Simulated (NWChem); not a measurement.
```json
[
 {"": "A", "SMILES": "[Ge]([SH])[F]", "formula": "GeHSF, singlet", "geometry optimised at": "PBE0/def2-SVP"},
 {"": "B", "SMILES": "[TeH2]", "formula": "H2Te", "geometry optimised at": "PBE0/def2-SVP"},
 {"": "C", "SMILES": "[Se]=[Sn]", "formula": "SnSe, singlet", "geometry optimised at": "PBE0/def2-SVP"},
 {"": "D", "SMILES": "IB(F)F", "formula": "BIF2", "geometry optimised at": "PBE0/def2-SVP"}
]
```

Task: Rank by vertical ionisation energy (ΔSCF), lowest first, as NWChem gives it at B3LYP/def2-SVPD; def2 core potentials past Kr. Flexible species stand in one conformer each, which need not be the lowest.

Result: B (9.05 eV), C (9.51 eV), A (10.03 eV), D (10.68 eV)
